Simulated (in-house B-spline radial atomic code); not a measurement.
# Removing one electron from No⁹²⁺

Closed shell [He] 2s2 2p6. Computed with a B-spline radial code for spherical atoms: Koopmans values of Dirac-Hartree-Fock plus a diagonal self-energy, in second order or with its direct term screened (direct RPA, with the hole-particle interaction, or full time-dependent Hartree-Fock), linearised in energy; no-pair Dirac-Coulomb Hamiltonian, finite nucleus. Shifts add to the Koopmans value (the ΔSCF shift is orbital relaxation alone); the final value takes TDHF screening with Breit and QED.

Command:
```bash
python run_mb.py task.json out
```
Settings (nuclear radius in fm, box in bohr, cutoff in hartree):
```
basis_form          2
Z                   102
core_configuration  [He] 2s2 2p6
rms_radius          5.89892
mass_number         259
speed_of_light      137.036
box_radius          1.669
lmax                7
intervals           54
virtual_cutoff      41616.0
```

Cost of the run: 3.1 s on 1 thread of Arm Neoverse V1 (shared host).

Energies in eV:

```json
{"subshell": "2p3/2", "Koopmans": "31769.79", "ΔSCF shift": "-3.136", "second order": "?", "direct RPA": "?", "hole-particle": "?", "TDHF": "?", "Breit + QED": "?", "final": "?"}
{"subshell": "2p1/2", "Koopmans": "38465.67", "ΔSCF shift": "-6.551", "second order": "-4.192", "direct RPA": "-3.843", "hole-particle": "-4.017", "TDHF": "-4.049", "Breit + QED": "-153.225", "final": "38308.39"}
{"subshell": "2s1/2", "Koopmans": "39271.75", "ΔSCF shift": "-3.669", "second order": "-4.571", "direct RPA": "-4.260", "hole-particle": "-4.449", "TDHF": "-4.474", "Breit + QED": "-151.655", "final": "39115.62"}
```

(1) What does the self-energy do to 2p3/2?

## Answers

(1) It shifts the removal energy by -1.358 eV in second order, -1.222 with direct RPA, -1.296 with the hole-particle term and -1.308 with TDHF screening (quasi-particle weight 1.000); Breit and QED add -73.947 eV. The final value is 31694.54 eV, against 31700 ± 400 eV (NIST, tabulated theory).
